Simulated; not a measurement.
Ionisation ladder of tungsten, from W XXIII to W XLIV. Each ion is in the ground configuration listed by NIST, and IE = E(next ion) - E(this ion). Method: scalar-relativistic Kohn-Sham, BLYP, spin-polarised, spherical densities, finite nucleus; open shells are filled with parallel spins first (spin-orbit coupling, left out, can overturn this in heavy ions); Fermi nuclear charge, rms radius 5.3658 fm; computed with a radial shooting solver on a logarithmic mesh with Libxc functionals.

| species | configuration | IE, Delta-SCF (eV) | -e(HOMO) (eV) | HOMO | IE, NIST (eV) | kind | error (eV) |
|---|---|---|---|---|---|---|---|
| W XXIII | [Kr] 4d10 4f6 | 640.52 | 618.06 | 4f up | 641 | semi-emp. | -0.1 |
| W XXIV | [Kr] 4d10 4f5 | 686.30 | 663.30 | 4f up | 686 | semi-emp. | +0.7 |
| W XXV | [Kr] 4d10 4f4 | 733.16 | 709.64 | 4f up | 734 | semi-emp. | -0.9 |
| W XXVI | [Kr] 4d10 4f3 | 781.07 | 757.04 | 4f up | 784 | semi-emp. | -3.3 |
| W XXVII | [Kr] 4d10 4f2 | 830.00 | 805.48 | 4f up | 833 | semi-emp. | -3.4 |
| W XXVIII | [Kr] 4d10 4f1 | 879.92 | 854.93 | 4f up | 881 | semi-emp. | -1.5 |
| W XXIX | [Kr] 4d10 | 1135.2 | 1111.4 | 4d | 1132 | semi-emp. | +3.0 |
| W XXX | [Kr] 4d9 | 1184.3 | 1160.3 | 4d down | 1180 | semi-emp. | +4.3 |
| W XXXI | [Kr] 4d8 | 1233.8 | 1209.6 | 4d down | 1230 | semi-emp. | +3.4 |
| W XXXII | [Kr] 4d7 | 1283.8 | 1259.4 | 4d down | 1283 | semi-emp. | +0.4 |
| W XXXIII | [Kr] 4d6 | 1334.1 | 1309.5 | 4d down | 1335 | semi-emp. | -1.0 |
| W XXXIV | [Kr] 4d5 | 1398.3 | 1373.0 | 4d up | 1387 | semi-emp. | +11.5 |
| W XXXV | [Kr] 4d4 | 1450.7 | 1425.2 | 4d up | 1460 | semi-emp. | -9.2 |
| W XXXVI | [Kr] 4d3 | 1503.6 | 1477.8 | 4d up | 1512 | semi-emp. | -8.8 |
| W XXXVII | [Kr] 4d2 | 1556.8 | 1530.8 | 4d up | 1569 | semi-emp. | -12.3 |
| W XXXVIII | [Kr] 4d1 | 1610.3 | 1584.2 | 4d up | 1622 | semi-emp. | -11.4 |
| W XXXIX | [Kr] | 1858.7 | 1833.1 | 4p | 1830 | semi-emp. | +28.9 |
| W XL | [Ar] 3d10 4s2 4p5 | 1911.7 | 1886.3 | 4p down | 1883 | semi-emp. | +28.8 |
| W XLI | [Ar] 3d10 4s2 4p4 | 1964.4 | 1939.2 | 4p down | 1941 | semi-emp. | +23.8 |
| W XLII | [Ar] 3d10 4s2 4p3 | 2032.4 | 2006.1 | 4p up | 1995 | semi-emp. | +37.6 |
| W XLIII | [Ar] 3d10 4s2 4p2 | 2087.1 | 2060.9 | 4p up | 2149 | semi-emp. | -62.0 |
| W XLIV | [Ar] 3d10 4s2 4p1 | 2141.1 | 2115.3 | 4p up | 2210 | semi-emp. | -68.9 |

Reference values: NIST Atomic Spectra Database (exp. = measured, semi-emp. = semi-empirical, theory = theoretical value adopted there). Errors are taken from the NIST values before rounding. The ionisation energy per charge of the ion left behind rises most, in proportion, at W XXIX ([Kr] 4d10), from 31.426 to 39.144 eV. Against the entries that are not theoretical the mean signed error is -0.1 % and the largest -3.1 %. Open shells are spherical and high-spin; term and fine-structure splittings are not resolved. Spin-orbit splitting is averaged out at the scalar-relativistic level.

Cost: 23 timed runs behind this took 0.15 to 0.22 s of wall time each (median 0.19 s), on one thread (processor not recorded).
